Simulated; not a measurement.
HfCp2(NCS)2 (C12H10HfN2S2). The state is a triplet with charge 0. Geometry PBE-D4/def2-SVP, that of the neutral singlet.

```
atom   x (Å)   y (Å)   z (Å)
 Hf1  -0.094  -0.187   0.050
  C2   2.112   0.833  -0.648
  C3   1.983  -0.378  -1.386
  C4   2.054  -1.467  -0.460
  C5   2.221  -0.927   0.843
  C6   2.237   0.497   0.735
  H7   2.126   1.846  -1.070
  H8   1.854  -0.467  -2.472
  H9   1.969  -2.530  -0.713
 H10   2.288  -1.501   1.774
 H11   2.356   1.204   1.567
 C12  -0.612   2.278   0.220
 C13  -1.561   1.628   1.057
 C14  -2.415   0.838   0.229
 C15  -2.007   1.019  -1.124
 C16  -0.885   1.895  -1.135
 H17   0.175   2.967   0.552
 H18  -1.615   1.699   2.150
 H19  -3.231   0.192   0.576
 H20  -2.459   0.540  -2.001
 H21  -0.347   2.241  -2.026
 N22  -0.847  -1.687  -1.194
 C23  -1.252  -2.516  -1.980
 S24  -1.787  -3.605  -3.012
 N25  -0.510  -1.022   1.920
 C26  -0.732  -1.428   3.040
 S27  -1.021  -1.961   4.513
```

In the def2 sets Hf takes a core potential; there is no spin–orbit coupling. Single mean-field runs in def2-TZVP are fitted with def2-universal-jkfit. At PBE-D4/def2-TZVP the gap within one spin of the charge 0 triplet nearly closes, so an electron or hole may be smeared out by delocalisation error. At PBE0-D4/def2-TZVP a singlet of charge 0 lies 3.28 eV below the triplet at the same geometry.

Task: Estimate the α-spin orbital energies around the gap (eV) with PBE-D4/def2-TZVP, r2SCAN-D4/def2-TZVP, PBE0-D4/def2-TZVP.

Result: 
```tsv
orbital	PBE-D4/def2-TZVP	r2SCAN-D4/def2-TZVP	PBE0-D4/def2-TZVP
HOMO−5	-6.72	-6.93	-7.80
HOMO−4	-6.37	-6.63	-7.58
HOMO−3	-6.04	-6.29	-7.12
HOMO−2	-6.01	-6.27	-7.08
HOMO−1	-5.93	-6.16	-7.05
HOMO	-2.84	-2.91	-3.49
LUMO	-1.57	-1.38	-0.67
LUMO+1	-1.43	-1.23	-0.52
LUMO+2	-1.35	-1.18	-0.47
LUMO+3	-0.63	-0.49	0.16
LUMO+4	-0.58	-0.39	0.21
LUMO+5	-0.47	-0.29	0.43
β HOMO	-5.72	-5.84	-6.34
β LUMO	-5.66	-5.76	-5.54
```

Wall-clock times with 27 atoms in the input: PBE-D4/def2-TZVP single point, 7 s; PBE0-D4/def2-TZVP single point, 11 s; r2SCAN-D4/def2-TZVP single point, 11 s. They ran on one NVIDIA H100 GPU, with 2 threads of AMD EPYC 7R13. Launch command: `dft run in.yaml --threads 2 --pin off --events-out ev --progress --plain --max-ram 22528MiB --backend cuda --devices 0, --max-vram 18GiB`. Each time covers all that its run computed. The hosts and some GPUs were shared with other jobs. The program was a development build.
